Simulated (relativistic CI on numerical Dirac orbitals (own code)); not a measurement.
Radial Dirac CI calculation of Ts.

Command:

```sh
python run_levels.py task.json out
```

Input:

```
atom Ts  Z=117  charge=0  electrons=117
nucleus A=294  rms_radius_fm=6.1289
hamiltonian dirac-coulomb  breit=on  qed=on  c_scale=2
orbitals kli  potential=per-configuration
slater_scale 1
correlation none
mixing on
grid step=0.0125 r_max=323.6
scf mixing=0.4 start=green max_iterations=30 tolerance=2e-08 node_fill=0.05
configurations
  [Rn] 5f14 6d10 7s2 7p5
end
```

Output:

```
SCF 1: [Rn] 5f14 6d10 7s2 7p5
 iter      energy (Ha)   residual   last orbital (Ha)
    1    -46781.010630   9.32e-01     -0.27836
    2    -46783.049159   5.26e-01     -0.28472
    3    -46783.819008   1.28e-01     -0.32177
    4    -46783.846809   9.71e-03     -0.33592
    5    -46783.848475   7.25e-04     -0.33420
    6    -46783.848633   2.25e-04     -0.33410
    7    -46783.848648   3.74e-05     -0.33420
    8    -46783.848658   5.75e-06     -0.33421
    9    -46783.848659   1.11e-06     -0.33422
   10    -46783.848659   7.07e-07     -0.33422
   11    -46783.848659   7.79e-09     -0.33422
orbital energies (Ha): 6s -5.0445  6p1/2 -3.7929  6p3/2 -3.4441  6d3/2 -1.5047  6d5/2 -1.4471  7s -0.6464  7p1/2 -0.3715  7p3/2 -0.3342
configuration averages (Ha): Dirac-Coulomb, Breit, QED
  7p5                         -46783.848659   18.996809   29.506930
levels: no., configuration, term, J, E (cm-1), weight
   1 7p5                    2P*  3/2              0.0  1.00
   2 7p5                    2P*  1/2           8542.4  1.00
lowest total energy -46735.357894 Ha
end: converged
```

Against the reference input this run has: speed of light × 2, iteration limit 30. The reference run ends at -53330.342891 Ha with Breit and QED terms. With a changed speed of light or nuclear radius the levels are not those of the real ion, and the QED model is not rescaled.

With so few configurations and no correlation, terms lie too far apart (by 10 to 50 % or more near neutrality), their order can be wrong, and levels of other configurations are missing.
